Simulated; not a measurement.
## Nudged elastic band run: BCl₃H₄Si

The input (input.yaml):

```yaml
crystal:
  periodic: [false, false, false]
  atoms:
    - { symbol: B, position_ang: [-1.722986, -1.402457, 0.474408] }
    - { symbol: Cl, position_ang: [-2.954542, -0.956627, -0.690204] }
    - { symbol: Cl, position_ang: [-0.366983, -2.400673, -0.022219] }
    - { symbol: Cl, position_ang: [-1.842982, -0.855949, 2.135446] }
    - { symbol: H, position_ang: [-0.0458, 1.086357, -0.85445] }
    - { symbol: Si, position_ang: [1.379354, 1.121462, -0.378846] }
    - { symbol: H, position_ang: [1.904746, 2.525386, -0.491935] }
    - { symbol: H, position_ang: [1.437207, 0.678968, 1.055596] }
    - { symbol: H, position_ang: [2.212086, 0.203331, -1.227795] }
magnetization:
  spin_polarized: true
basis:
  gaussian: { orbitals: def2-SVP }
hamiltonian:
  xc: pbe
neb:
  order_check: false
  images: 5
  f_tol: 0.05
  max_iterations: 60
  final_atoms:
    - { symbol: B, position_ang: [-0.19935005, -0.85927979, 0.74728072] }
    - { symbol: Cl, position_ang: [-1.90036729, 0.44708289, -1.91611577] }
    - { symbol: Cl, position_ang: [-0.03765619, -2.59608548, 0.54105533] }
    - { symbol: Cl, position_ang: [-1.57131636, -0.26630192, 1.71013469] }
    - { symbol: H, position_ang: [-2.23275109, 0.65799648, -0.67609804] }
    - { symbol: Si, position_ang: [1.19440185, 0.41804187, 0.01417166] }
    - { symbol: H, position_ang: [0.69522405, 1.83494824, -0.04442744] }
    - { symbol: H, position_ang: [2.36960488, 0.38085098, 0.96272924] }
    - { symbol: H, position_ang: [1.68231019, -0.01745527, -1.33872939] }
  initial_path:
    images:
      - { positions_ang: [[-1.722986, -1.402457, 0.474408], [-2.954542, -0.956627, -0.690204], [-0.366983, -2.400673, -0.022219], [-1.842982, -0.855949, 2.135446], [-0.0458, 1.086357, -0.85445], [1.379354, 1.121462, -0.378846], [1.904746, 2.525386, -0.491935], [1.437207, 0.678968, 1.055596], [2.212086, 0.203331, -1.227795]] }
      - { positions_ang: [[-1.39065912, -1.26296214, 0.46744252], [-2.61292939, -0.58299461, -0.77623077], [-0.44190955, -2.46867217, -0.09609164], [-1.74332113, -0.85296312, 2.09546335], [-0.17940485, 1.08963516, -0.85453402], [1.26454232, 0.88157767, -0.22787546], [1.41678138, 2.2471661, -0.57970458], [1.53162447, 0.82571862, 1.08479006], [2.15537588, 0.12329249, -1.11325845]] }
      - { positions_ang: [[-1.05833224, -1.12346729, 0.46047704], [-2.27131678, -0.20936222, -0.86225754], [-0.51683609, -2.53667133, -0.16996429], [-1.64366026, -0.84997723, 2.0554807], [-0.31300971, 1.09291332, -0.85461804], [1.14973063, 0.64169334, -0.07690493], [0.92881676, 1.9689462, -0.66747417], [1.62604194, 0.97246924, 1.11398412], [2.09866575, 0.04325398, -0.99872191]] }
      - { positions_ang: [[-0.72600537, -0.98397243, 0.45351156], [-1.92970417, 0.16427017, -0.94828431], [-0.59176264, -2.6046705, -0.24383693], [-1.54399939, -0.84699135, 2.01549806], [-0.44661456, 1.09619147, -0.85470205], [1.03491895, 0.401809, 0.07406561], [0.44085214, 1.69072631, -0.75524375], [1.72045941, 1.11921986, 1.14317818], [2.04195563, -0.03678452, -0.88418536]] }
      - { positions_ang: [[-0.5504536, -0.94240822, 0.55143461], [-1.91992521, 0.25854108, -1.2708948], [-0.40706049, -2.60180883, 0.01779382], [-1.55310505, -0.65342821, 1.91371027], [-1.04199341, 0.95012647, -0.79516738], [1.08807992, 0.40721996, 0.05410096], [0.52564278, 1.73880028, -0.51830498], [1.93684124, 0.8730969, 1.08302853], [1.92207382, -0.03034144, -1.03570004]] }
      - { positions_ang: [[-0.37490182, -0.900844, 0.64935767], [-1.91014625, 0.35281198, -1.59350528], [-0.22235834, -2.59894715, 0.27942458], [-1.56221071, -0.45986507, 1.81192248], [-1.63737225, 0.80406148, -0.73563271], [1.14124089, 0.41263091, 0.03413631], [0.61043341, 1.78687426, -0.28136621], [2.15322306, 0.62697394, 1.02287889], [1.80219201, -0.02389836, -1.18721472]] }
      - { positions_ang: [[-0.19935005, -0.85927979, 0.74728072], [-1.90036729, 0.44708289, -1.91611577], [-0.03765619, -2.59608548, 0.54105533], [-1.57131636, -0.26630192, 1.71013469], [-2.23275109, 0.65799648, -0.67609804], [1.19440185, 0.41804187, 0.01417166], [0.69522405, 1.83494824, -0.04442744], [2.36960488, 0.38085098, 0.96272924], [1.68231019, -0.01745527, -1.33872939]] }
```

Command:

```bash
$ dft run input.yaml --threads 4 --pin off --max-ram 5120MiB --backend cpu --events-out ev --progress --plain --runs-dir out
```

Output, in part (warnings, iteration lines):

```
NEB end point (image 0): max|allowed force component| = 1.428e-2 eV/Å (the criterion of neb.relax_end_points is 1.000e-2)
NEB end point (image 6): max|allowed force component| = 1.564e-2 eV/Å (the criterion of neb.relax_end_points is 1.000e-2)
NEB iter   1: max|band force component| = 1.763e1 eV/Å  barrier→ = 3.5475 eV  barrier← = 2.5909 eV  Δτ_max = 0.2000 Å  (199 SCF iters)
NEB iter   2: max|band force component| = 4.580e0 eV/Å  barrier→ = 2.1098 eV  barrier← = 1.1532 eV  Δτ_max = 0.2000 Å  (169 SCF iters)
NEB iter   3: max|band force component| = 2.596e0 eV/Å  barrier→ = 2.0210 eV  barrier← = 1.0644 eV  Δτ_max = 0.1938 Å  (163 SCF iters)
NEB iter   4: max|band force component| = 2.959e0 eV/Å  barrier→ = 1.8566 eV  barrier← = 0.9000 eV  Δτ_max = 0.1027 Å  (155 SCF iters)
NEB iter   5: max|band force component| = 2.400e0 eV/Å  barrier→ = 1.8038 eV  barrier← = 0.8473 eV  Δτ_max = 0.1006 Å  (148 SCF iters)
NEB iter   6: max|band force component| = 5.279e-1 eV/Å  barrier→ = 1.8153 eV  barrier← = 0.8587 eV  Δτ_max = 0.2000 Å  (146 SCF iters)
NEB iter   7: max|band force component| = 1.384e0 eV/Å  barrier→ = 1.9247 eV  barrier← = 0.9681 eV  Δτ_max = 0.0999 Å  (154 SCF iters)
NEB iter   8: max|band force component| = 7.294e-1 eV/Å  barrier→ = 1.8623 eV  barrier← = 0.9057 eV  Δτ_max = 0.2000 Å  (143 SCF iters)
NEB iter   9: max|band force component| = 1.790e0 eV/Å  barrier→ = 1.7740 eV  barrier← = 0.8174 eV  Δτ_max = 0.1013 Å  (153 SCF iters)
NEB iter  10: max|band force component| = 7.015e-1 eV/Å  barrier→ = 1.7468 eV  barrier← = 0.7902 eV  Δτ_max = 0.1732 Å  (149 SCF iters)
NEB iter  11: max|band force component| = 4.069e-1 eV/Å  barrier→ = 1.7411 eV  barrier← = 0.7845 eV  CI = image 3  Δτ_max = 0.1492 Å  (146 SCF iters)
NEB iter  12: max|band force component| = 2.202e0 eV/Å  barrier→ = 1.7385 eV  barrier← = 0.7820 eV  CI = image 3  Δτ_max = 0.0748 Å  (152 SCF iters)
NEB iter  13: max|band force component| = 1.136e0 eV/Å  barrier→ = 1.7357 eV  barrier← = 0.7791 eV  CI = image 3  Δτ_max = 0.1517 Å  (148 SCF iters)
NEB iter  14: max|band force component| = 4.551e-1 eV/Å  barrier→ = 1.7475 eV  barrier← = 0.7909 eV  CI = image 3  Δτ_max = 0.2000 Å  (142 SCF iters)
NEB iter  15: max|band force component| = 3.600e0 eV/Å  barrier→ = 1.7561 eV  barrier← = 0.7995 eV  CI = image 3  Δτ_max = 0.1001 Å  (152 SCF iters)
NEB iter  16: max|band force component| = 2.350e0 eV/Å  barrier→ = 1.7375 eV  barrier← = 0.7809 eV  CI = image 3  Δτ_max = 0.1934 Å  (145 SCF iters)
NEB iter  17: max|band force component| = 1.026e0 eV/Å  barrier→ = 1.7103 eV  barrier← = 0.7537 eV  CI = image 3  Δτ_max = 0.1984 Å  (154 SCF iters)
NEB iter  18: max|band force component| = 2.655e0 eV/Å  barrier→ = 1.6935 eV  barrier← = 0.7370 eV  CI = image 3  Δτ_max = 0.0998 Å  (155 SCF iters)
NEB iter  19: max|band force component| = 6.860e-1 eV/Å  barrier→ = 1.6880 eV  barrier← = 0.7314 eV  CI = image 3  Δτ_max = 0.1526 Å  (147 SCF iters)
NEB iter  20: max|band force component| = 1.140e0 eV/Å  barrier→ = 1.6896 eV  barrier← = 0.7330 eV  CI = image 3  Δτ_max = 0.0785 Å  (149 SCF iters)
NEB iter  21: max|band force component| = 3.469e-1 eV/Å  barrier→ = 1.6951 eV  barrier← = 0.7385 eV  CI = image 3  Δτ_max = 0.1554 Å  (146 SCF iters)
NEB iter  22: max|band force component| = 1.414e0 eV/Å  barrier→ = 1.7191 eV  barrier← = 0.7625 eV  CI = image 3  Δτ_max = 0.0789 Å  (146 SCF iters)
NEB iter  23: max|band force component| = 5.176e-1 eV/Å  barrier→ = 1.7313 eV  barrier← = 0.7747 eV  CI = image 3  Δτ_max = 0.1583 Å  (146 SCF iters)
NEB iter  24: max|band force component| = 3.191e-1 eV/Å  barrier→ = 1.7193 eV  barrier← = 0.7627 eV  CI = image 3  Δτ_max = 0.1004 Å  (147 SCF iters)
NEB iter  25: max|band force component| = 1.642e-1 eV/Å  barrier→ = 1.7167 eV  barrier← = 0.7601 eV  CI = image 3  Δτ_max = 0.1531 Å  (148 SCF iters)
NEB iter  26: max|band force component| = 1.226e0 eV/Å  barrier→ = 1.7142 eV  barrier← = 0.7576 eV  CI = image 3  Δτ_max = 0.0782 Å  (151 SCF iters)
NEB iter  27: max|band force component| = 5.054e-1 eV/Å  barrier→ = 1.7134 eV  barrier← = 0.7568 eV  CI = image 3  Δτ_max = 0.1561 Å  (146 SCF iters)
NEB iter  28: max|band force component| = 3.242e0 eV/Å  barrier→ = 1.7132 eV  barrier← = 0.7567 eV  CI = image 3  Δτ_max = 0.0788 Å  (146 SCF iters)
NEB iter  29: max|band force component| = 8.425e-1 eV/Å  barrier→ = 1.7131 eV  barrier← = 0.7565 eV  CI = image 3  Δτ_max = 0.1584 Å  (137 SCF iters)
NEB iter  30: max|band force component| = 2.044e0 eV/Å  barrier→ = 1.7130 eV  barrier← = 0.7564 eV  CI = image 3  Δτ_max = 0.0775 Å  (144 SCF iters)
NEB iter  31: max|band force component| = 1.215e0 eV/Å  barrier→ = 1.7129 eV  barrier← = 0.7564 eV  CI = image 3  Δτ_max = 0.1536 Å  (142 SCF iters)
NEB iter  32: max|band force component| = 2.546e-1 eV/Å  barrier→ = 1.7129 eV  barrier← = 0.7563 eV  CI = image 3  Δτ_max = 0.2000 Å  (145 SCF iters)
NEB iter  33: max|band force component| = 7.495e0 eV/Å  barrier→ = 2.5724 eV  barrier← = 1.6158 eV  CI = image 1  Δτ_max = 0.1026 Å  (125 SCF iters)
NEB iter  34: max|band force component| = 5.578e0 eV/Å  barrier→ = 1.7580 eV  barrier← = 0.8014 eV  CI = image 1  Δτ_max = 0.1978 Å  (149 SCF iters)
NEB iter  35: max|band force component| = 4.737e0 eV/Å  barrier→ = 1.8371 eV  barrier← = 0.8806 eV  CI = image 3  Δτ_max = 0.2000 Å  (156 SCF iters)
NEB iter  36: max|band force component| = 1.887e0 eV/Å  barrier→ = 1.6912 eV  barrier← = 0.7346 eV  CI = image 3  Δτ_max = 0.1938 Å  (148 SCF iters)
NEB iter  37: max|band force component| = 5.870e-1 eV/Å  barrier→ = 1.6785 eV  barrier← = 0.7220 eV  CI = image 3  Δτ_max = 0.1942 Å  (151 SCF iters)
NEB iter  38: max|band force component| = 1.337e0 eV/Å  barrier→ = 1.7053 eV  barrier← = 0.7488 eV  CI = image 3  Δτ_max = 0.1008 Å  (148 SCF iters)
NEB iter  39: max|band force component| = 5.786e-1 eV/Å  barrier→ = 1.7154 eV  barrier← = 0.7589 eV  CI = image 3  Δτ_max = 0.0775 Å  (142 SCF iters)
NEB iter  40: max|band force component| = 2.434e-1 eV/Å  barrier→ = 1.7157 eV  barrier← = 0.7591 eV  CI = image 3  Δτ_max = 0.1722 Å  (143 SCF iters)
NEB iter  41: max|band force component| = 4.227e0 eV/Å  barrier→ = 1.7152 eV  barrier← = 0.7586 eV  CI = image 3  Δτ_max = 0.0899 Å  (136 SCF iters)
NEB iter  42: max|band force component| = 7.027e-1 eV/Å  barrier→ = 1.7139 eV  barrier← = 0.7574 eV  CI = image 3  Δτ_max = 0.1219 Å  (149 SCF iters)
NEB iter  43: max|band force component| = 1.562e-1 eV/Å  barrier→ = 1.7137 eV  barrier← = 0.7571 eV  CI = image 3  Δτ_max = 0.1869 Å  (147 SCF iters)
NEB iter  44: max|band force component| = 3.779e0 eV/Å  barrier→ = 1.7134 eV  barrier← = 0.7569 eV  CI = image 3  Δτ_max = 0.0760 Å  (149 SCF iters)
NEB iter  45: max|band force component| = 2.545e0 eV/Å  barrier→ = 1.7130 eV  barrier← = 0.7565 eV  CI = image 3  Δτ_max = 0.1757 Å  (146 SCF iters)
NEB iter  46: max|band force component| = 5.928e-1 eV/Å  barrier→ = 1.7129 eV  barrier← = 0.7563 eV  CI = image 3  Δτ_max = 0.1894 Å  (154 SCF iters)
NEB iter  47: max|band force component| = 4.181e0 eV/Å  barrier→ = 1.7129 eV  barrier← = 0.7563 eV  CI = image 3  Δτ_max = 0.1018 Å  (128 SCF iters)
NEB iter  48: max|band force component| = 6.964e-1 eV/Å  barrier→ = 1.7129 eV  barrier← = 0.7563 eV  CI = image 3  Δτ_max = 0.1958 Å  (131 SCF iters)
NEB iter  49: max|band force component| = 8.314e-1 eV/Å  barrier→ = 1.7129 eV  barrier← = 0.7563 eV  CI = image 3  Δτ_max = 0.0869 Å  (129 SCF iters)
NEB iter  50: max|band force component| = 1.980e-1 eV/Å  barrier→ = 1.7129 eV  barrier← = 0.7564 eV  CI = image 3  Δτ_max = 0.1012 Å  (124 SCF iters)
NEB iter  51: max|band force component| = 3.092e0 eV/Å  barrier→ = 1.7130 eV  barrier← = 0.7564 eV  CI = image 3  Δτ_max = 0.0474 Å  (119 SCF iters)
NEB iter  52: max|band force component| = 1.182e0 eV/Å  barrier→ = 1.7130 eV  barrier← = 0.7564 eV  CI = image 3  Δτ_max = 0.0369 Å  (120 SCF iters)
NEB iter  53: max|band force component| = 5.041e-1 eV/Å  barrier→ = 1.7129 eV  barrier← = 0.7564 eV  CI = image 3  Δτ_max = 0.0582 Å  (122 SCF iters)
NEB iter  54: max|band force component| = 3.610e-1 eV/Å  barrier→ = 1.7129 eV  barrier← = 0.7564 eV  CI = image 3  Δτ_max = 0.0966 Å  (122 SCF iters)
NEB iter  55: max|band force component| = 2.672e0 eV/Å  barrier→ = 1.7129 eV  barrier← = 0.7564 eV  CI = image 3  Δτ_max = 0.0478 Å  (120 SCF iters)
NEB iter  56: max|band force component| = 1.551e0 eV/Å  barrier→ = 1.7129 eV  barrier← = 0.7564 eV  CI = image 3  Δτ_max = 0.0974 Å  (120 SCF iters)
NEB iter  57: max|band force component| = 5.671e-1 eV/Å  barrier→ = 1.7129 eV  barrier← = 0.7564 eV  CI = image 3  Δτ_max = 0.1922 Å  (122 SCF iters)
NEB iter  58: max|band force component| = 4.857e0 eV/Å  barrier→ = 1.7129 eV  barrier← = 0.7564 eV  CI = image 3  Δτ_max = 0.0991 Å  (132 SCF iters)
NEB iter  59: max|band force component| = 8.962e-1 eV/Å  barrier→ = 1.7129 eV  barrier← = 0.7564 eV  CI = image 3  Δτ_max = 0.1932 Å  (123 SCF iters)
NEB iter  60: max|band force component| = 6.832e-1 eV/Å  barrier→ = 1.7129 eV  barrier← = 0.7564 eV  CI = image 3  Δτ_max = 0.0972 Å  (124 SCF iters)
Error: NEB band did not converge after 60 iterations: max|band force component| = 6.83e-1 eV/Å (threshold 5.0e-2); raise `neb.max_iterations` in a new run, which can start from the last band evaluated (`neb.initial_path`, with `crystal.atoms` and `neb.final_atoms` set to its first and last images), …
```

The run ended unconverged. The band didn't meet its force threshold, so its energies are provisional: the largest band force was still 0.68 eV/Å, and over the last iterations the top stayed at 1.71 eV. Neighbouring images lie up to 2.6 Å apart, so the band is torn or far too coarse. The orbitals stay closed-shell, which can raise the energy where a bond breaks towards radicals; this wasn't checked here.

Final band (atoms are numbered from 1 in the order of the input):

| image | path coordinate (Å) | energy (eV) | B1–Cl2 (Å) | H5–Si6 (Å) | B1–Si6 (Å) |
| --- | --- | --- | --- | --- | --- |
| 0 | 0.00 | 0.00 | 1.75 | 1.50 | 4.09 |
| 1 | 1.84 | 0.10 | 1.75 | 1.48 | 4.16 |
| 2 | 3.69 | 0.33 | 1.77 | 1.49 | 3.26 |
| 3 | 5.53 | 1.71 | 1.97 | 1.92 | 2.04 |
| 4 | 8.13 | 0.96 | 3.45 | 3.55 | 2.03 |
| 5 | 10.74 | 1.03 | 3.71 | 3.12 | 2.03 |
| 6 | 13.34 | 0.96 | 3.42 | 3.50 | 2.03 |

Run time: 14 min on 4 threads of Arm Neoverse N1 (shared host), peak memory 0.19 GiB.
